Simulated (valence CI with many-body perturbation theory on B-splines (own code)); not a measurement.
# Fr¹⁴⁺: calculated level list

Calculated by configuration interaction combined with many-body perturbation theory (CI+MBPT): five valence electrons over a frozen Dirac-Fock core [Xe] 4f14, a basis of 7 s, 7 p, 8 d, 6 f, 4 g, 1 h functions for each j, with the one-electron correlation potential Σ1, the two-electron term Σ2, the three-electron term Σ3, Breit, model QED; selected CI, second order for the rest, scaled by the run's own slope (own B-spline code, finite nucleus).

No measured levels were compared; by estimate terms of the open shell hold to 2 to 4 % of their energy, and close levels can change places. Among the levels kept, up to 430 cm⁻¹ of a level comes from second order outside the variational space, and about a tenth of that is noise between levels of different J, which matters for small intervals. Only levels of the ground parity were solved; by the run's estimate the other parity begins above the list, which can be wrong where configurations are misplaced.

Levels 1 to 32 of 32, with energies above the lowest level, (5d3/2^4 5d5/2) J=5/2. "Leading %" is the weight of the configuration and term that name the level; weights of strongly mixed levels are sums over their largest components and can fall short, so below about 35 % the name and the second component can differ from the true leading terms, or belong to a minority configuration. In the jj column 3d3/2^4 stands for four electrons in 3d with j = 3/2. Lifetimes count E1, E2, E3, M1 and M2 decay at the calculated energies, and are blank where another channel may lead or the interval is too uncertain; long ones can be off by a factor of two.

```
No.  Configuration  Term     J  E (eV)  Leading %  Lifetime      g              Leading jj
  1            5d5    4P   5/2   0.000         30            1.508    5d3/2^4 5d5/2 (80 %)
  2            5d5    6S   5/2   4.047         36    748 μs  1.280  5d3/2^3 5d5/2^2 (71 %)
  3            5d5    4G   7/2   6.268         39   1.22 ms  1.157  5d3/2^3 5d5/2^2 (97 %)
  4            5d5    4D   3/2   6.484         43    418 μs  1.231  5d3/2^3 5d5/2^2 (96 %)
  5            5d5    4G  11/2   6.758         44            1.137  5d3/2^3 5d5/2^2 (95 %)
  6            5d5    4G   9/2   7.343         43   88.4 ms  1.153  5d3/2^3 5d5/2^2 (89 %)
  7            5d5    4D   5/2   7.642         37   2.19 ms  1.139  5d3/2^3 5d5/2^2 (79 %)
  8            5d5    4P   1/2   8.013         51   16.1 ms  1.796  5d3/2^3 5d5/2^2 (80 %)
  9            5d5    2F   7/2   8.774         36   9.17 ms  1.103  5d3/2^3 5d5/2^2 (91 %)
 10            5d5    2D   5/2  10.367         34    248 μs  1.240  5d3/2^2 5d5/2^3 (71 %)
 11            5d5    2D   3/2  10.882         52   1.68 ms  0.783  5d3/2^3 5d5/2^2 (70 %)
 12            5d5    4D   7/2  11.463         51    522 μs  1.219  5d3/2^2 5d5/2^3 (94 %)
 13            5d5    2I  11/2  11.816         54    730 μs  1.076  5d3/2^2 5d5/2^3 (96 %)
 14            5d5    4G   9/2  12.140         49    757 μs  1.149  5d3/2^2 5d5/2^3 (89 %)
 15            5d5    4D   1/2  12.396         73    413 μs  0.626  5d3/2^2 5d5/2^3 (94 %)
 16            5d5    4P   3/2  12.881         52    216 μs  1.200  5d3/2^2 5d5/2^3 (93 %)
 17            5d5    2I  13/2  12.895         99   3.33 ms  1.076  5d3/2^2 5d5/2^3 (99 %)
 18            5d5    2F   5/2  13.150         41    421 μs  1.014  5d3/2^2 5d5/2^3 (91 %)
 19            5d5    2H   9/2  14.315         51    294 μs  1.111  5d3/2^2 5d5/2^3 (99 %)
 20            5d5    2G   7/2  14.579         60   1.17 ms  0.993  5d3/2^2 5d5/2^3 (98 %)
 21            5d5    4F   5/2  14.778         59    315 μs  1.042  5d3/2^2 5d5/2^3 (94 %)
 22            5d5    2D   3/2  15.283         88    732 μs  0.831  5d3/2^2 5d5/2^3 (71 %)
 23            5d5    2S   1/2  15.932         40    340 μs  1.837  5d3/2^2 5d5/2^3 (67 %)
 24            5d5    2F   7/2  16.023         41    492 μs  1.055  5d3/2^2 5d5/2^3 (88 %)
 25            5d5    2G   9/2  17.381         69    794 μs  1.105  5d3/2^2 5d5/2^3 (88 %)
 26            5d5    4P   5/2  17.565         36    127 μs  1.247    5d3/2 5d5/2^4 (86 %)
 27            5d5    4F   7/2  19.086         32    187 μs  1.195    5d3/2 5d5/2^4 (97 %)
 28            5d5    2D   3/2  19.631         50    178 μs  0.945    5d3/2 5d5/2^4 (74 %)
 29            5d5    2H  11/2  19.649         60    215 μs  1.071    5d3/2 5d5/2^4 (97 %)
 30            5d5    2D   5/2  20.129         66    272 μs  1.137  5d3/2^2 5d5/2^3 (62 %)
 31            5d5    2P   3/2  20.162         71    351 μs  1.189  5d3/2^2 5d5/2^3 (73 %)
 32            5d5    2G   9/2  20.913         67    274 μs  1.113    5d3/2 5d5/2^4 (86 %)
```

Where two levels of one J and parity lie close, their mixing, g and order are uncertain.

The ionisation energy to 5d4 3P_0 of the next ion comes out as 294.12 eV (NIST: 293 ± 3 eV (theoretical)). All 32 levels together are meant to be complete up to 20.958 eV.

Timing: the calculation behind this took 6.1 min on one thread of Arm Neoverse N1. The host was shared, so the time is rough.
